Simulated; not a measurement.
Reaction (formal exchange of groups at the Si–C bond): `C=C[SiH](C)S` + BH₃ → `B[SiH](C)S` + `C=C`

Isolated molecules relaxed with PBE0-D4/def2-TZVP; ΔE leaves out vibrations. CCSD(T)/CBS is the MP2 limit (def2-TZVPP, def2-QZVPP) plus CCSD(T) − MP2 in def2-TZVPP, frozen cores. This one scheme is used for every species. DFT in def2-TZVPP. B3LYP here is the variant with VWN-RPA as its local correlation; programs differ in this. HSE06 is defined as in plane-wave codes. One conformer a species, not always the lowest.

```json
{"level": "HSE06-D4", "ΔE (kJ/mol)": "20.3"}
{"level": "revPBE", "ΔE (kJ/mol)": "11.7"}
{"level": "BLYP", "ΔE (kJ/mol)": "17.2"}
{"level": "B3LYP", "ΔE (kJ/mol)": "20.5"}
```

Task: What does CCSD(T)/CBS give? (Best estimate.)

Result: Computed: +26.4 kJ/mol. The listed levels differ from it by -6.1, -14.7, -9.2, -5.9 kJ/mol.

Task: What do rigid-rotor, harmonic-oscillator terms from PBE0-D4/def2-TZVP frequencies (298.15 K, 1 bar) make of the CCSD(T)/CBS value? (Estimate.)

Result: The calculation gave: ΔZPE = +5.2 kJ/mol, ΔH = +30.8 kJ/mol, ΔS = 16 J/(mol·K), ΔG = +25.9 kJ/mol.

Largest T1 diagnostic among the species: 0.011.

The D4 term adds +5.6 kJ/mol with B3LYP and +3.3 kJ/mol with PBE0; it sums over pairs of atoms, weighted by their polarisabilities, and B3LYP, whose exchange is more repulsive, gets the larger term. At CCSD(T), def2-SVP lies −4.4 kJ/mol from the extrapolated value and def2-TZVPP +0.2 kJ/mol.

CCSD(T)/CBS has its own doubt, a few kJ/mol and more with outer-core shells, so smaller differences from it don't rank the levels.

Wall-clock times of runs on species here (4 to 13 atoms): HSE06-D4/def2-TZVPP single point, 0.45 s on 2 threads; CCSD(T)/def2-SVP single point (4 runs), 0.3 to 11 s each on 2 to 4 threads; MP2/def2-QZVPP single point (2 runs), 56 to 59 s each on 2 to 4 threads; CCSD(T)/def2-TZVPP single point (4 runs), 0.85 s to 13 min each on 2 to 4 threads. They ran on AMD EPYC 7R13 or Arm Neoverse N1 (where recorded). Some hosts were shared, so the times are rough. The program was a development build.
